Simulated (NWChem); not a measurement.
|  | SMILES | formula | geometry optimised at |
|---|---|---|---|
| A | [Cl][SbH2] | SbH2Cl | PBE0/def2-SVP |
| B | C#C[SiH](Cl)Cl | C2H2Cl2Si | PBE0/def2-SVP |
| C | C[C@H]1[C@@H](F)[C@H]1F | C4H6F2 | PBE0/def2-SVP |
| D | C[O][Mg][Cl] | CH3ClMgO | PBE0/def2-SVP |

Question: Rank by static isotropic polarisability, lowest first, as NWChem gives it at PBE/def2-SVPD; def2 core potentials past Kr. Flexible species stand in one conformer each, which need not be the lowest.

Answer: C (50.0 bohr³), D (56.3 bohr³), A (59.6 bohr³), B (76.8 bohr³)
